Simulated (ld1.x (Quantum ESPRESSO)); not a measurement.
americium (Am), TM: configuration errors across variants

ld1.x (Quantum ESPRESSO) 7.5 input, shortened:

```
&input
   title='Am', zed=95., rel=2, dft='PBE', iswitch=3,
   config='[Rn] 5f7 6d0 7s2 7p0', rel_dist='average'
 /
 &inputp
   pseudotype=2, tm=.true., lloc=2,
   nlcc=.false.
 /
3
6S  1  0   2.00   0.00  2.50  2.50  0.0
6P  2  1   6.00   0.00  2.80  2.80  0.0
6D  3  2   0.00   0.00  3.05  3.05  0.0
 &test
   configts(1)='6s2 6p6 6d0 7s2 7p0'
 /
```

Open shells are filled in proportion to 2j + 1 (rel_dist='average').

Occupied shells without a wave of their own: 7s. They enter only through the test configuration that unscreens the potential.

All-electron excitation energies from the reference (eV): (1) 6s2 6p6 6d0 7s1 7p0 6.413; (2) 6s2 6p6 6d0 7s0 7p0 18.300; (3) 6s2 6p6 6d0 7s1.5 7p0 2.562; (4) 6s2 6p6 6d0 7s1 7p1 3.012; (5) 6s2 6p6 6d0 7s0 7p1 10.324; (6) 6s2 6p6 6d1 7s0 7p0 8.778; (7) 6s2 6p6 6d0 7s0 7p2 6.241.

For the base: The 7s level has no wave, so the channel is fitted at the deeper level alone: the likely source of the large errors.

On the changes marked as counting shells twice: ld1.x takes every shell without a wave as core, so the model core holds the marked electrons as well and exchange and correlation see them twice. This cancels in the reference configuration, but the file is broken for other ones, and its errors say nothing about a proper core correction.

4 further variants failed, have other tests or another functional or relativity, and are left out.

The file “base” misses its own reference levels by 1.1 eV. The file “core correction a·sin(br)/r model core inside 2.84 bohr (7s counted twice)” misses its own reference levels by 1.1 eV. The file “all radii scaled by about 0.75 (s 1.88, p 2.12, d 2.30 bohr)” misses its own reference levels by 0.3 eV. The file “wave 6d (bound): rc 3.05 bohr becomes 6d (bound): rc 3.84 bohr” misses its own reference levels by 1.0 eV. The file “wave 6p (bound): rc 2.80 bohr becomes 6p (bound): rc 3.48 bohr” misses its own reference levels by 1.1 eV. The file “wave 6d (bound): rc 3.05 bohr becomes 6d (bound): rc 1.94 bohr” misses its own reference levels by 1.9 eV. The file “wave 6s (bound): rc 2.50 bohr becomes 6s (bound): rc 1.60 bohr” misses its own reference levels by 1.0 eV.

Errors AE − PS in meV (a dash: test not solved or not reliable):

| change | (1) | (2) | (3) | (4) | (5) | (6) | (7) | bound ghosts |
| --- | --- | --- | --- | --- | --- | --- | --- | --- |
| base | -1518 | -4077 | -647 | -1178 | -3235 | -2850 | -2638 | none |
| core correction a·sin(br)/r model core inside 2.84 bohr (7s counted twice) | -1659 | -4631 | -681 | -1251 | -3412 | -3042 | -2906 | none |
| all radii scaled by about 0.75 (s 1.88, p 2.12, d 2.30 bohr) | -488 | -1346 | -205 | -367 | -1046 | -841 | -814 | none |
| local potential all-electron potential smoothed inside 2.35 bohr (lloc = -1) | -53 | -184 | -19 | -35 | -136 | -27 | -81 | none |
| wave 6d (bound): rc 3.05 bohr becomes 6d (bound): rc 3.84 bohr | -1330 | -3571 | -566 | -1030 | -2825 | -2477 | -2295 | none |
| wave 6p (bound): rc 2.80 bohr becomes 6p (bound): rc 3.48 bohr | -1517 | -4070 | -647 | -1175 | -3224 | -2849 | -2626 | none |
| wave 6d (bound): rc 3.05 bohr becomes 6d (bound): rc 1.94 bohr | -2685 | -7432 | -1126 | -2307 | -6226 | -5553 | -5397 | not determined |
| wave 6s (bound): rc 2.50 bohr becomes 6s (bound): rc 1.60 bohr | -1430 | -4035 | -597 | -1099 | -3144 | -2682 | -2525 | none |

(1) Give the same row for: wave 6s (bound): rc 2.50 bohr becomes 6s (bound): rc 2.30 bohr.

Results:

(1) -1447, -3922, -614, -1118, -3097, -2717, -2515; bound ghosts: none.

Run times: 9 timed runs behind this needed 2.9 to 3.1 s of wall time each (median 3 s), on one thread (processor not recorded).
